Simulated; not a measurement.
All-electron atom: He+ in 1s0.75 2p0.25 (fractional occupations, a model configuration). Calculated with a radial shooting solver on a logarithmic mesh with Libxc functionals: scalar-relativistic Kohn-Sham, PW91, spin-unpolarised, spherical densities, point nucleus; without spin polarisation the odd electron is poorly described.

Radial electron density D(r) = 4 pi r^2 rho(r):

r (bohr),D(r) (e/bohr)
0.03035,0.01993
0.03367,0.02421
0.03706,0.02893
0.0408,0.03452
0.04491,0.04114
0.04943,0.04893
0.05441,0.05810
0.06038,0.06981
0.06646,0.08252
0.07316,0.09729
0.08053,0.1144
0.08864,0.1341
0.09758,0.1567
0.1083,0.1847
0.1192,0.2140
0.1312,0.2469
0.1444,0.2835
0.159,0.3237
0.175,0.3674
0.1942,0.4184
0.2137,0.4682
0.2352,0.5197
0.259,0.5719
0.285,0.6232
0.3163,0.6760
0.3482,0.7200
0.3832,0.7571
0.4218,0.7851
0.4643,0.8018
0.5111,0.8053
0.5672,0.7928
0.6243,0.7654
0.6872,0.7232
0.7564,0.6678
0.8327,0.6016
0.9166,0.5282
1.017,0.4452
1.119,0.3701
1.232,0.3006
1.356,0.2399
1.493,0.1898
1.657,0.1484
1.824,0.1213
2.007,0.1029
2.21,0.09119
2.432,0.08363
2.677,0.07799
2.971,0.07191
3.27,0.06510
3.6,0.05683
3.963,0.04746
4.362,0.03776
4.801,0.02853
5.327,0.01978
5.864,0.01322
6.455,0.008153
7.106,0.004511
7.822,0.002202
8.61,0.0009506
9.553,0.0003339
10.52,0.0001115

D(r) has 1 maximum, at r = 0.499 bohr.

Time and hardware: the run behind this took 0.05 s (wall time) on one thread (processor not recorded).
